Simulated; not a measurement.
`CC[SiH](N)[SiH3]`. Charge 0, multiplicity 1.

Cartesian coordinates in Å:
```
C 1.456 1.770 0.599
C 1.224 0.299 0.262
Si -0.474 -0.043 -0.456
N -1.679 0.489 0.665
Si -0.830 -2.331 -0.825
H 2.466 1.942 0.978
H 0.762 2.116 1.370
H 1.321 2.408 -0.279
H 1.968 -0.043 -0.467
H 1.356 -0.322 1.154
H -0.531 0.650 -1.787
H -2.626 0.164 0.557
H -1.677 1.450 0.970
H -0.519 -3.131 0.392
H -2.250 -2.595 -1.196
H 0.032 -2.822 -1.936
```

Problem. What are the harmonic wavenumbers in cm⁻¹ at PBE0-D4/def2-TZVP (finite differences of forces, unscaled)? (Estimate.)

Solution. Computed: 66, 83, 102, 152, 170, 196, 245, 302, 417, 421, 493, 511, 649, 679, 758, 809, 843, 857, 897, 937, 941, 983, 993, 1044, 1260, 1263, 1402, 1441, 1492, 1500, 1586, 2128, 2200, 2210, 2215, 3039, 3043, 3086, 3108, 3114, 3590, 3681.

Problem. Is this a minimum?

Solution. Yes, all 42 modes are real.

Problem. Give the ideal-gas thermochemistry at 298.15 K and 1 bar (rigid rotor, harmonic oscillator; point group C1, symmetry number 1).

Solution. Zero-point energy 328.4 kJ/mol; H(298) − E = 356.5 kJ/mol; entropy 397.8 J/(mol·K), of which translation 166.9, rotation 116.6, vibration 114.3; G(298) − E = 237.9 kJ/mol. Modes under 100 cm⁻¹ are hindered rotations or soft bends, so the harmonic entropy is rough.

Problem. And at 400, 500, 600, 800 and 1000 K?

Solution. 
```tsv
T (K)	H − E (kJ/mol)	S (J/mol/K)	G − E (kJ/mol)
400	373.4	446.4	194.9
500	393.0	489.9	148.0
600	414.9	529.8	97.0
800	464.4	600.8	-16.3
1000	519.7	662.5	-142.7
```

Wall-clock times of runs on this molecule (16 atoms): PBE0-D4/def2-TZVP relaxation, 25 s; PBE0-D4/def2-TZVP vibrational analysis, 86 s. They ran on one NVIDIA H100 GPU, with 2 threads of AMD EPYC 7R13. The hosts and some GPUs were shared, so the times are rough. The program was a development build.
